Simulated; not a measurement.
An input meant for Au(CO)Cl (AuCClO) (charge 0, singlet; atoms displaced at random, 0.03 Å in each coordinate).

```yaml
crystal:
  periodic: [false, false, false]
  atoms:
    - {symbol: Au, position_ang: [-0.031324, -0.000727, -0.679518]}
    - {symbol: C, position_ang: [0.034160, -0.026087, 1.221599]}
    - {symbol: O, position_ang: [0.029319, -0.041209, 2.314884]}
    - {symbol: Cl, position_ang: [-0.027268, 0.013634, -2.923068]}
basis:
  gaussian: {orbitals: def2-TZVPP, final_grid: {core_spheres: 8, valence_spheres: 7, degree: 23}}
hamiltonian: {xc: {name: HF}}
correlation: {active_space: {window: {electrons: 3, orbitals: 2}}}
scf: {omitted_lower_state_checks: [starts]}
```

```sh
$ dft run in.yaml --threads 4 --pin off --events-out ev --progress --plain --max-ram 3916MiB
```

Output, abridged:

```
Functional definition: HF
1056 factors; integrals over basis functions are off by at most 1.3e-3 eV
mean field evaluation 1: about -19239.6947 eV, gradient 3.3e1 eV
mean field evaluation 2: about -19240.1427 eV, gradient 3.3e1 eV
mean field evaluation 4: about -19242.6445 eV, gradient 3.6e0 eV
mean field evaluation 8: about -19242.6861 eV, gradient 2.5e-1 eV
mean field -19242.68645981 eV, -707.1556842368 hartree, gradient 8.8e-6 eV, S^2 0.000000; 0 other end points of the search recorded, 0 dependent functions left out
reference -19242.68645981 eV, -707.1556842368 hartree; 25, 25 occupied and 135, 135 virtual orbitals, 1056 factors
Error: 3 electrons in 2 orbitals form no window around the highest filled level of the reference
```

Problem. What is wrong with this run?

Solution. The active space doesn't fit the electrons. The run stopped with an error.

Timing: the run behind this (4 atoms in its input) lasted 0.85 s of wall time on 4 threads of Intel Xeon Platinum 8581C. The host was shared, and the program was a development build.
